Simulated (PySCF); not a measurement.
H₉NSi₃, charge +1, doublet (typed; the unrestricted solution is spin-contaminated), at a GFN2-xTB geometry (a state made from the parent by changing its charge; the spin is typed, not shown lowest), with bond 12-4 at 1.8 times its length.

Here is a job for PySCF.
```python
from pyscf import gto, scf, dft

mol = gto.M(
    atom='''
Si    0.271109    1.684408    0.471366
N    -0.009440   -0.003682   -0.005913
Si   -1.641802   -0.539153   -0.459355
Si    1.342234   -1.156536   -0.030149
H    -1.014504    2.364339    0.411211
H     0.857386    1.564533    1.810033
H     1.268925    2.144195   -0.500486
H    -1.991107    0.352182   -1.570486
H    -1.548433   -1.951545   -0.799185
H    -2.439167   -0.231635    0.732508
H     0.904305   -2.203464    0.899247
H     1.344552   -2.039333   -2.517654
H     2.534140   -0.425295    0.374025
''',
    basis='6-31g',
    charge=1,
    spin=1,
    verbose=4,
)

mf = dft.UKS(mol)
mf.xc = 'pbe0'
mf.kernel()
mo_i, mo_e, stable_i, stable_e = mf.stability(internal=True, external=False, return_status=True, nroots=6, tol=1e-6)
print('internally stable:', stable_i, ' externally stable:', stable_e)
if not stable_i:
    umf = mf.copy()
    umf.scf_summary = {}
    umf.kernel(umf.make_rdm1(mo_i, mf.mo_occ))
```

Q: What does this run give for the total energy, Mulliken (on the basis functions themselves) charges in atom order, nuclear repulsion energy?

A: 
| Quantity | Result |
|---|---|
| total energy | -927.6397 Eh |
| Mulliken (on the basis functions themselves) charges in atom order | Si1 0.75, N2 -1.11, Si3 0.75, Si4 0.78, H5 -0.05, H6 -0.04, H7 -0.04, H8 -0.03, H9 -0.08, H10 -0.03, H11 0.01, H12 0.11, H13 -0.03 |
| nuclear repulsion energy | 286.1339 Eh |

These values belong to the state on which the SCF converged, which isn't shown to be the lowest.
